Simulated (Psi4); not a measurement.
Input for Psi4:
```
memory 2 GB

molecule mol {
0 3
  Ge    1.918200    0.707600    0.011600
  Ge    0.174200   -0.908900   -0.116600
  Ge   -2.040400   -0.049200    0.097700
  H     3.296100    0.131300   -0.142500
  H     1.802800    1.750900   -1.061800
  H     1.950100    1.477000    1.298100
  H     0.399100   -1.988700    0.907400
  H     0.280800   -1.659700   -1.425800
  H    -2.407200    0.862300   -1.036300
  H    -2.259400    0.775000    1.332600
  H    -3.114300   -1.097700    0.135600
}

set basis def2-sv(p)
set reference uks

energy('cam-b3lyp')
print_variables()
```

**Question.** Predict the number of basis functions from CAM-B3LYP/def2-SV(P) run with Psi4 1.11.

**Answer.** 112

**Question.** Give the nuclear repulsion energy at the level CAM-B3LYP/def2-SV(P).

**Answer.** 757.0105 Eh

**Question.** Estimate the dipole moment that CAM-B3LYP/def2-SV(P) returns for this input.

**Answer.** 0.12 D

**Question.** What is the computed <S^2> (CAM-B3LYP/def2-SV(P))?

**Answer.** 2.005

**Question.** Give the total energy at the level CAM-B3LYP/def2-SV(P).

**Answer.** -6235.1261 Eh

These values belong to the state on which the SCF converged, which isn't shown to be the lowest.
